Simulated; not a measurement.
The table gives one normalised radial function P(r) = r R(r) of Pa in [Rn] 5f2 7s2 7p1 (r in bohr). Method: scalar-relativistic Kohn-Sham, LDA (Slater exchange, Perdew-Wang correlation), spin-polarised, spherical densities, finite nucleus; open shells are filled with parallel spins first (spin-orbit coupling, left out, can overturn this in heavy ions); Fermi nuclear charge, rms radius 5.6995 fm; computed with a radial shooting solver on a logarithmic mesh with Libxc functionals.

| r | P |
|---|---|
| 0.002885 | 0.0000 |
| 0.004738 | 0.0000 |
| 0.00778 | 0.0000 |
| 0.01278 | 0.0002 |
| 0.02098 | 0.0014 |
| 0.03445 | 0.0073 |
| 0.05703 | 0.0338 |
| 0.09365 | 0.1194 |
| 0.1538 | 0.2927 |
| 0.2525 | 0.3996 |
| 0.4147 | 0.0933 |
| 0.681 | -0.5407 |
| 1.118 | -0.8405 |
| 1.836 | -0.6199 |
| 3.016 | -0.2776 |
| 4.952 | -0.0771 |
| 8.197 | -0.0104 |
| 13.46 | -0.0005 |

Which n and l does it have? It may be an empty orbital.

Answer. n = 5, l = 3: the number of nodes gives n - l - 1 = 1, the rise at small r (about r^(l+1), flatter next to the nucleus through relativity) gives l, and the extent must fit the shell. The curve is that of 5f down; the table hardly tells the two spins apart. 5f down (empty): eigenvalue -4.224 eV, 1 radial node at r = 0.449 bohr, <r> = 1.58 bohr, 90 % of the charge inside 2.61 bohr.

Timing: the calculation behind this took 0.4 s of wall time on one thread (processor not recorded).
